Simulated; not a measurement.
Results of a calculation; reference values are marked as such.
All-electron atom: Se in [Ar] 3d10 4s2 4p4 (the NIST ground configuration). Code: a radial shooting solver on a logarithmic mesh with Libxc functionals. Model: non-relativistic Kohn-Sham, SCAN, spin-polarised, spherical densities, point nucleus; open shells are filled with parallel spins first; meta-GGA in the generalised Kohn-Sham scheme.

Normalised radial functions P(r) = r R(r), r in bohr:

```
   r/bohr * 4p up, o 4p down (the largest magnitude, 0.721, reaches the edge; | marks zero, & curves that meet)
 0.002924                             &
  0.00335                             &
 0.003838                             &
 0.004433                             &
 0.005079                             &
 0.005819                             &
 0.006666                             &
 0.007638                             &
  0.00875                             &
  0.01002                             &
  0.01149                             &
  0.01316                             |&
  0.01508                             |&
  0.01727                             |&
  0.01979                             |&
  0.02267                             |&
  0.02597                             | &
  0.02976                             | &
  0.03409                             |  &
  0.03937                             |  &
  0.04511                             |   &
  0.05168                             |    &
  0.05921                             |    &
  0.06784                             |     &
  0.07772                             |     o*
  0.08904                             |      &
    0.102                             |      &
   0.1169                             |      &
   0.1339                             |     &
   0.1534                             |    &
   0.1758                             |  &
   0.2014                             |&
   0.2307                           & |
   0.2643                        &    |
   0.3028                     &       |
   0.3497                   &         |
   0.4006                 *o          |
    0.459                 *o          |
   0.5259                   &         |
   0.6025                      &      |
   0.6903                          &  |
   0.7908                             | &
    0.906                             |       &
    1.038                             |             &
    1.189                             |                  &
    1.363                             |                      &
    1.561                             |                        o*
    1.788                             |                         o*
    2.049                             |                         &
    2.347                             |                       &
    2.689                             |                    &
    3.106                             |                &
    3.558                             |            *o
    4.077                             |        *o
    4.671                             |     *o
    5.351                             |   *o
    6.131                             | *o
    7.024                             |*o
    8.047                             |&
```

4p up: eigenvalue -7.562 eV, 2 radial nodes at r = 0.211, 0.746 bohr, <r> = 2.26 bohr, 90 % of the charge inside 3.48 bohr. 4p down: eigenvalue -5.613 eV, 2 radial nodes at r = 0.211, 0.744 bohr, <r> = 2.33 bohr, 90 % of the charge inside 3.66 bohr.

Time and hardware: the calculation behind this took 0.23 s of wall time on one thread (processor not recorded).
